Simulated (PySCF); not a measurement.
Match the calculated data to a structure.

All candidates are C2H11NO2Si3.

- Rotational structure: rotational constants A, B, C: 1.998, 0.705, 0.546 GHz [GFN2-xTB]
- Dipole: 3.22 D [PBE0/pcSseg-1]
- 1H NMR: chemical shifts (computed TMS as zero) by class: 5.06 (2 H), 4.65 (6 H), 2.59 (1 H), 1.94 (2 H) ppm [GIAO PBE0/pcSseg-1]
- 13C NMR: chemical shifts (computed TMS as zero) by class: 192.2 (1 C), 24.2 (1 C) ppm [GIAO PBE0/pcSseg-1]
- NMR, other nuclei: isotropic shieldings of nuclei other than C and H, by class: 143 (1 N), -119 (1 O), 310 (1 O), 379 (1 Si), 415 (2 Si) ppm [GIAO PBE0/pcSseg-1]

Gas-phase values; electronic properties from PySCF, density fitting. Levels stand in brackets. Geometry: GFN2-xTB, one conformer, isolated molecule. GFN2-xTB frequencies show an imaginary mode (21i cm⁻¹), so this geometry is no minimum at that level. NMR values are class means; diastereotopic atoms form classes of their own.

**Question.** Which candidate is it?
A. `N[Si@@H]([SiH3])C(=O)CO[SiH3]`
B. `C=N[SiH2][Si@@H](OC)O[SiH3]`
C. `CC(=O)O[SiH2]N([SiH3])[SiH3]`
D. `O=C(C[SiH2]O)N([SiH3])[SiH3]`
E. `C=CO[Si@](O)([SiH3])N[SiH3]`

**Answer.** D. It is `O=C(C[SiH2]O)N([SiH3])[SiH3]`. Numbering: `[O:1]=[C:2]([CH2:3][SiH2:4][OH:5])[N:6]([SiH3:7])[SiH3:8]`. Its formula, C2H11NO2Si3, gives 1 degree of unsaturation: 0 rings and 1 π bond in the structure found. 2 carbons fall into 2 classes; from least to most shielded: amide carbonyl carbon [C2] (192.2 ppm), sp3 carbon bound to silicon [C3] (24.2 ppm). Hydrogen classes from least to most shielded: 2 H on an oxygen-bound silicon, Si4 (5.06 ppm), 6 H on 2 SiH3 silicons, Si7/Si8 (4.65 ppm, a mean of values up to 0.6 ppm apart in this geometry), 1 H on a silanol oxygen, O5 (2.59 ppm), 2 H on an sp3 carbon bound to silicon, C3 (1.94 ppm, a mean of values up to 0.7 ppm apart in this geometry). The other shieldings belong to: 143 ppm, amide nitrogen [N6]; -119 ppm, amide oxygen [O1]; 310 ppm, silanol oxygen [O5]; 379 ppm, oxygen-bound silicon [Si4]; 415 ppm, SiH3 silicon [Si7/Si8]. The optimised geometry has point group C1 and is an asymmetric top.

The others, at the same levels:
- `CC(=O)O[SiH2]N([SiH3])[SiH3]` fails: its computed 13C shifts are 177.0 (1 C), 24.0 (1 C) ppm, 1H shifts are 5.35 (2 H), 4.80 (6 H), 2.24 (3 H) ppm and rotational constant A is 2.317 GHz (against 1.998 GHz).
- `C=N[SiH2][Si@@H](OC)O[SiH3]` fails: its computed 13C shifts are 172.2 (1 C), 53.0 (1 C) ppm, 1H shifts are 8.77 (1 H), 8.70 (1 H), 5.46 (1 H), 5.23 (1 H), 5.18 (1 H), 5.12 (3 H), 3.91 (3 H) ppm and rotational constant A is 1.310 GHz (against 1.998 GHz).
- `N[Si@@H]([SiH3])C(=O)CO[SiH3]` fails: its computed 13C shifts are 257.1 (1 C), 78.8 (1 C) ppm, 1H shifts are 5.73 (1 H), 4.97 (3 H), 4.19 (1 H), 4.19 (1 H), 3.43 (3 H), 0.21 (2 H) ppm and rotational constant A is 1.463 GHz (against 1.998 GHz).
- `C=CO[Si@](O)([SiH3])N[SiH3]` fails: its computed 13C shifts are 153.7 (1 C), 101.4 (1 C) ppm, 1H shifts are 6.52 (1 H), 5.20 (1 H), 4.75 (3 H), 4.62 (1 H), 3.22 (3 H), 2.11 (1 H), 0.56 (1 H) ppm and rotational constant A is 1.187 GHz (against 1.998 GHz).

Each candidate is one conformer, not necessarily the lowest. Dipoles, sizes and rotational constants follow the conformer. The torsions of the flexible species, by atom-mapped SMILES:
- `[O:1]=[C:2]([CH2:3][SiH2:4][OH:5])[N:6]([SiH3:7])[SiH3:8]`: O1–C2–C3–Si4 16°, C2–C3–Si4–O5 -59°, O1–C2–N6–Si7 -1°, H–O5–Si4–C3 52°
- `[CH3:1][C:2](=[O:3])[O:4][SiH2:5][N:6]([SiH3:7])[SiH3:8]`: C1–C2–O4–Si5 -179°, C2–O4–Si5–N6 179°, O4–Si5–N6–Si7 1°
- `[CH2:1]=[N:2][SiH2:3][Si@@H:4]([O:5][CH3:6])[O:7][SiH3:8]`: C1–N2–Si3–Si4 109°, N2–Si3–Si4–O5 -176°, Si3–Si4–O5–C6 171°, Si3–Si4–O7–Si8 -8°
- `[NH2:1][Si@@H:2]([SiH3:3])[C:4](=[O:5])[CH2:6][O:7][SiH3:8]`: N1–Si2–C4–O5 -15°, Si2–C4–C6–O7 5°, C4–C6–O7–Si8 -177°, H–N1–Si2–Si3 -102°, H–N1–Si2–Si3 45°
- `[CH2:1]=[CH:2][O:3][Si@:4]([OH:5])([SiH3:6])[NH:7][SiH3:8]`: C1–C2–O3–Si4 3°, C2–O3–Si4–O5 -65°, O3–Si4–N7–Si8 53°, H–O5–Si4–O3 -50°

Cost: 5 timed runs behind this (PBE0/pcSseg-1 NMR shielding; inputs of 19 atoms) took 46 to 76 s of wall time each (median 72 s), on one thread of Arm Neoverse N1 or Arm Neoverse V1 (where recorded). Some hosts were shared with other jobs, which can slow a run.
